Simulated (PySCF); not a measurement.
# Diatomic cations of Tl with the sixth-period p block

PBE0 with double-zeta basis sets in PySCF, for the lowest determinant that a PBE0 search found; no spin–orbit coupling. De refers to high-spin ground-configuration atoms (the charge goes to the atom of lower measured ionisation energy or higher electron affinity, which is not always the lowest computed limit). A positive dipole points towards Tl; it is taken about the centre of mass and depends on that origin.

```json
{"M": "Tl", "basis": "def2-SVP", "charged atom": "Tl+", "state (unpaired electrons)": "doublet (σ ↑)", "Re (Å)": "3.668", "ωe (cm⁻¹)": "49.4", "De (eV)": "1.38", "μ (D)": "n/a"}
{"M": "Pb", "basis": "cc-pVDZ-PP", "charged atom": "Tl+", "state (unpaired electrons)": "triplet (σ ↑, π ↑)", "Re (Å)": "3.406", "ωe (cm⁻¹)": "58.7", "De (eV)": "n/a", "μ (D)": "1.57"}
{"M": "Bi", "basis": "def2-SVP", "charged atom": "Tl+", "state (unpaired electrons)": "quartet (σ ↑, π ↑↑)", "Re (Å)": "3.338", "ωe (cm⁻¹)": "58.1", "De (eV)": "n/a", "μ (D)": "3.20"}
{"M": "At", "basis": "def2-SVP", "charged atom": "Tl+", "state (unpaired electrons)": "doublet (π ↑)", "Re (Å)": "3.441", "ωe (cm⁻¹)": "62.1", "De (eV)": "n/a", "μ (D)": "4.33"}
```

The shortest bond is that of TlBi⁺ (3.338 Å), the longest that of Tl₂⁺ (3.668 Å).

The rows differ in basis set, which adds steps of its own.

The state changes along the series, so neighbouring rows are not always alike in their bonding.

These are scalar-relativistic numbers at best; spin–orbit coupling would shift them, the dissociation energy most. States were picked by a PBE0 search and need not be the measured ground states.
